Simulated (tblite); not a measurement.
Here is a computed GFN2-xTB geometry (Å):
```
atom  x, y, z in Å
C1     3.537    0.938    0.121
C2     3.198   -0.393   -0.533
C3     1.894   -0.966    0.008
P4     0.501    0.170   -0.364
O5     0.497    0.687   -1.735
C6    -1.007   -0.764    0.101
C7    -2.260   -0.036   -0.382
C8    -2.343    1.348    0.250
C9    -3.510   -0.856   -0.072
H10    3.593    0.837    1.204
H11    4.492    1.311   -0.241
H12    2.769    1.671   -0.126
H13    3.087   -0.241   -1.609
H14    4.009   -1.108   -0.371
H15    1.668   -1.915   -0.489
H16    1.952   -1.144    1.082
H17    0.602    1.149    0.624
H18   -0.934   -1.742   -0.387
H19   -1.032   -0.918    1.181
H20   -2.174    0.088   -1.467
H21   -2.347    1.277    1.336
H22   -3.251    1.858   -0.066
H23   -1.489    1.947   -0.063
H24   -4.397   -0.346   -0.440
H25   -3.616   -0.995    1.003
H26   -3.458   -1.835   -0.542
```

Neutral, closed shell.

(1) Which heavy atoms are bonded, and with what formal order?

(2) Give the structure as a SMILES string.

(3) What is the point group of this geometry?

(4) Describe the place of each heavy atom.

(5) What is the arrangement about C3?

(6) What is the arrangement about C9?

Answers

(1) C1–C2 1.52 Å (single); C2–C3 1.52 Å (single); C3–P4 1.84 Å (single); P4–O5 1.46 Å (double); P4–C6 1.83 Å (single); C6–C7 1.53 Å (single); C7–C8 1.52 Å (single); C7–C9 1.53 Å (single). Bonds to hydrogen (Å): C1–H10 1.09; C1–H11 1.09; C1–H12 1.09; C2–H13 1.09; C2–H14 1.09; C3–H15 1.10; C3–H16 1.09; P4–H17 1.39; C6–H18 1.10; C6–H19 1.09; C7–H20 1.10; C8–H21 1.09; C8–H22 1.09; C8–H23 1.09; C9–H24 1.09; C9–H25 1.09; C9–H26 1.09. The orders are those of one drawing; other resonance forms can be drawn.

(2) `CCC[P@@H](=O)CC(C)C`, C7H17OP. Among its features: phosphine oxide and P=O bond.

(3) C1 (no symmetry element, even within 0.4 Å).

(4) C1: methyl carbon; C2: chain CH2 carbon; C3: sp3 carbon bound to phosphorus; P4: phosphoryl phosphorus; O5: phosphoryl oxygen; C6: sp3 carbon bound to phosphorus; C7: sp3 CH carbon; C8: methyl carbon; C9: methyl carbon.

(5) It has 4 neighbours (C2, P4, H15, H16) and is tetrahedral (angles from 106.7° to 111.4°).

(6) It has 4 neighbours (C7, H24, H25, H26) and is tetrahedral (angles from 108.3° to 110.9°).

The GFN2-xTB geometry optimisation behind this (26 atoms in its input) needed 0.68 s of wall time on one thread of Arm Neoverse V1, with a peak memory of 0.18 GiB. The host was shared, so the time is rough.
